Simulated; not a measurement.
Trial structure: [C(O)H]+, start shape: bent 150.

```xyz
3

C     -0.0693     0.0000    -0.2097
O      1.2085     0.0000     0.1327
H     -1.1392     0.0000     0.0770
```
Charge +1, spin multiplicity 1.

Q: Does this structure survive relaxation with frozen-core CCSD(T)/def2-TZVP, restricted, and what comes out?

A: After 7 energy evaluations the energy has fallen by 201.6 kJ/mol and the intended bonds are there, in a shape that is linear. The end point (C∞v): minimum.

Final geometry:
```xyz
3

C     -0.0048     0.0000    -0.0001
O      1.1065     0.0000     0.0211
H     -1.1017     0.0000    -0.0210
```

Bonds are judged by distance (1.2 times the sum of covalent radii, 1.32 for bridging hydrogen, 1.5 where pieces are held stiffly; atoms across a flat four-ring of two O, N, S or halogen bridges, and doubly bridged s-block atoms, are not joined).
